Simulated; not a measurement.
`ClC[SiH2]Cl` + PH₃ → `P[SiH2]CCl` + HCl  (ligand exchange at the Si–Cl bond)

Program: an electronic-structure code. Geometries: PBE0-D4/def2-TZVP. ΔE: electronic, gas phase. CCSD(T)/CBS is the MP2 limit (def2-TZVPP, def2-QZVPP) plus CCSD(T) − MP2 in def2-TZVPP, frozen cores. This one scheme is used for every species. Functionals use def2-TZVPP. One conformer a species, not always the lowest.

```json
{"level": "LDA (SPW92)", "ΔE (kJ/mol)": "66.5"}
{"level": "B2PLYP", "ΔE (kJ/mol)": "83.3"}
{"level": "LC-ωPBE", "ΔE (kJ/mol)": "77.1"}
{"level": "SCS-MP2/def2-TZVPP", "ΔE (kJ/mol)": "83.5"}
```

Question: What does CCSD(T)/CBS give? (Estimate.)

Answer: Computed: +77.2 kJ/mol. The listed levels differ from it by -10.7, 6.1, -0.1, 6.3 kJ/mol.

Largest T1 diagnostic among the species: 0.013.

In def2-TZVPP, CCSD(T) changes the Hartree–Fock value by −21.8 kJ/mol (the triples alone add −2.9 kJ/mol) and MP2 changes it by −18.6 kJ/mol. Leaving LDA and LC-ωPBE aside and taking each functional with its dispersion term where it has one, the values, not all of them listed here, spread over 17.7 kJ/mol, from revPBE-D4 to BHLYP-D4. LDA lies −4.6 kJ/mol from PBE without D4. From PBE to PBE0 (25 % exact exchange), in def2-TZVPP and without D4, ΔE moves by +3.4 kJ/mol.

CCSD(T)/CBS has its own doubt, a few kJ/mol and more with outer-core shells, so smaller differences from it don't rank the levels.

Wall times of runs on species here (2 to 10 atoms): revPBE-D4/def2-TZVPP single point (4 runs), 0.2 to 4.1 s each; BHLYP-D4/def2-TZVPP single point (4 runs), 0.25 to 7.5 s each; PBE0-D4/def2-TZVP relaxation (4 runs), 0.65 to 47 s each; PBE0-D4/def2-TZVP vibrational analysis (4 runs), 1.5 s to 4 min each. They ran on 2 threads of Arm Neoverse V1 or Intel Xeon Platinum 8259CL (where recorded). Some hosts were shared, and the program was a development build.
